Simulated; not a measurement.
Isolated molecules relaxed with PBE0-D4/def2-TZVP; ΔE leaves out vibrations. CCSD(T)/CBS is the MP2 limit (def2-TZVPP, def2-QZVPP) plus CCSD(T) − MP2 in def2-TZVPP, frozen cores. Functionals use def2-TZVPP. def2 core potentials past Kr. For Br, Cd, Ge outer-core shells are correlated without core-valence functions, which leaves a few kJ/mol of doubt a bond. Scalar relativity is left out up to krypton. Each species was taken in one conformer, which may not be the lowest.

Reaction (formal exchange of groups at a C–S bond): `C[S][Cd][N](C)C` + `[GeH3][Br]` → `[CH3][GeH2][Br]` + `C[N](C)[Cd][SH]`

`C[S][Cd][N](C)C`:

Cartesian coordinates in Å:
```
C -0.349 3.464 1.339
S 1.167 2.900 0.500
Cd 0.678 0.696 -0.051
N 0.442 -1.217 -0.606
C -0.373 -1.568 -1.738
C 0.516 -2.286 0.354
H -0.173 4.503 1.621
H -1.216 3.430 0.680
H -0.550 2.893 2.244
H -0.393 -0.765 -2.479
H 0.031 -2.461 -2.241
H -1.419 -1.802 -1.473
H -0.466 -2.572 0.771
H 0.936 -3.192 -0.111
H 1.167 -2.025 1.192
```

`[GeH3][Br]`:

```xyz
5

Ge    0.104   -0.117    0.108
Br   -1.154    1.308   -1.203
H     0.495    0.656    1.371
H     1.333   -0.520   -0.712
H    -0.777   -1.327    0.435
```

`[CH3][GeH2][Br]`:

Z-matrix (Å, degrees):
```
C
Ge 1 1.941
H 1 1.090 2 109.8
H 1 1.090 2 109.8 3 120.0
H 1 1.092 2 109.8 3 -120.0
Br 2 2.320 1 107.7 3 -60.0
H 2 1.536 1 112.7 3 56.9
H 2 1.536 1 112.7 3 -176.8
```

`C[N](C)[Cd][SH]`:

```xyz
12

C    -1.449   -0.624    0.160
N    -0.124   -0.196   -0.202
C     0.733   -1.309   -0.513
Cd    0.633    1.521    0.503
S     1.486    3.578    1.175
H    -2.104    0.229    0.358
H    -1.474   -1.276    1.051
H    -1.905   -1.197   -0.663
H     0.314   -1.894   -1.347
H     0.868   -2.011    0.328
H     1.726   -0.974   -0.824
H     1.296    4.152   -0.025
```

Q: Is it downhill or uphill in electronic energy at CCSD(T)/CBS, and by how much? (Estimate.)

A: The calculation gave: Downhill: ΔE = -16.4 kcal/mol.

Q: What do these levels give: PBE-D4, PBE, SCS-MP2/def2-TZVPP, HF/def2-QZVPP, SCS-MP2/def2-QZVPP, MP2/CBS(def2)? (An estimate is asked.)

A: The calculation gave: PBE-D4 -14.3, PBE -14.3, SCS-MP2/def2-TZVPP -16.2, HF/def2-QZVPP -15.7, SCS-MP2/def2-QZVPP -16.0, MP2/CBS(def2) -16.7 kcal/mol.

Largest T1 diagnostic among the species: 0.014.

From PBE to PBE0 (25 % exact exchange), in def2-TZVPP and without D4, ΔE moves by −0.9 kcal/mol.

Wall-clock times of runs on species here (5 to 15 atoms): PBE-D4/def2-TZVPP single point (4 runs), 0.75 to 4.4 s each on 2 to 4 threads, plus one NVIDIA H100 GPU for 2 of the runs; MP2/def2-QZVPP single point (4 runs), 4.4 to 16 s each on 2 to 4 threads, plus one NVIDIA H100 GPU for 2 of the runs; CCSD(T)/def2-TZVPP single point (4 runs), 9.5 to 80 s each on 2 to 4 threads, plus one NVIDIA H100 GPU for 2 of the runs; PBE0-D4/def2-TZVP vibrational analysis (3 runs), 21 s to 2.3 min each on 2 to 4 threads, plus one NVIDIA H100 GPU for one of the runs. They ran on AMD EPYC 7R13 or Arm Neoverse V2 (where recorded). Some hosts and some GPUs were shared with other jobs. The program was a development build.
